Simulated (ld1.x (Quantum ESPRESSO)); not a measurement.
**Pseudopotential generation for Hg: PAW, LDA (PZ), scalar-relativistic.**

The input file (ld1.x (Quantum ESPRESSO) 7.5):

```
&input
   title='Hg', zed=80., rel=1, dft='PZ', iswitch=3,
   config='[Xe] 4f14 5d10 6s1 6p0',
   nld=3, rlderiv=2.60, eminld=-11.0, emaxld=5.0, deld=0.04
 /
 &inputp
   pseudotype=3, lpaw=.true., tm=.true., lloc=-2, rcloc=0.60,
   nlcc=.true.,
   which_augfun='BESSEL', rmatch_augfun=0.35,
   file_pseudopw='Hg.UPF', file_wfcaegen='ae.wfc', file_wfcncgen='nc.wfc', file_beta='beta', file_chi='chi', file_wfcusgen='us.wfc'
 /
6
5S  1  0   2.00   0.00  1.55  1.80  0.0
6S  2  0   1.00   0.00  1.55  1.80  0.0
5P  2  1   6.00   0.00  0.30  0.45  0.0
6P  3  1   0.00   0.00  0.30  0.45  0.0
5D  3  2  10.00   0.00  1.80  2.40  0.0
5D  3  2   0.00  -0.65  1.80  2.40  0.0
 &test
   configts(1)='5s2 5p6 5d10 6s1 6p0'
 /
```

Command:

```bash
ld1.x < Hg.in > Hg.out
```

Resulting log (shortened: banner, matrices, multipoles, cross overlaps and the repeated all-electron block are left out):

```
[... start of the log left out ...]
     s(3D/3D) =  1.000000  <r> =   0.1651  <r2> =    0.0319  r(max) =   0.1361
     s(5S/5S) =  1.000000  <r> =   0.9005  <r2> =    0.9098  r(max) =   0.8232
     s(5P/5P) =  1.000000  <r> =   1.0386  <r2> =    1.2204  r(max) =   0.9328
     s(4D/4D) =  1.000000  <r> =   0.4492  <r2> =    0.2331  r(max) =   0.4037
     s(4F/4F) =  1.000000  <r> =   0.4826  <r2> =    0.2811  r(max) =   0.3653
     s(5D/5D) =  1.000000  <r> =   1.4728  <r2> =    2.5638  r(max) =   1.1682
     s(6S/6S) =  1.000000  <r> =   2.4933  <r2> =    7.0315  r(max) =   2.1286
     s(6P/6P) =  1.000000  <r> =   3.3748  <r2> =   12.9899  r(max) =   2.8376

     ------------------------ End of All-electron run ------------------------

     --------------------- Generating PAW atomic setup --------------------

      Generating local potential from pseudized AE potential:
      Matching radius rcloc =   0.6000
      Enforcing V''(0)=0 (lloc=-2)

      Local pseudo, rcloc= 0.602 Estimated cut-off energy=    85.25 Ry

      Computing core charge for nlcc:

       r > 0.72 : true rho core
       r < 0.72 : rho core = a sin(br)/r    a=  57.86  b=   3.74

      Integrated core pseudo-charge :  14.58
      Wfc-us  5S rcutus= 1.809  Estimated cut-off energy=    18.01 Ry
      Wfc-us  6S rcutus= 1.809  Estimated cut-off energy=    36.58 Ry
      Wfc-us  5P rcutus= 0.446  Estimated cut-off energy=   484.24 Ry
      l=   1 integral=    0.000009873 r(ikk)     0.641127692

 %%%%%%%%%%%%%%%%%%%%%%%%%%%%%%%%%%%%%%%%%%%%%%%%%%%%%%%%%%%%%%%%%%%%%%%%%%%%%%
     Error in routine compute_chi (1):
     chi too large beyond r_c
 %%%%%%%%%%%%%%%%%%%%%%%%%%%%%%%%%%%%%%%%%%%%%%%%%%%%%%%%%%%%%%%%%%%%%%%%%%%%%%

     stopping ...
```

The run stopped because the function χ = (ε − T − V_loc)φ does not vanish beyond the cutoff radius.

The run took about 0.15 s on one core of a shared server CPU.
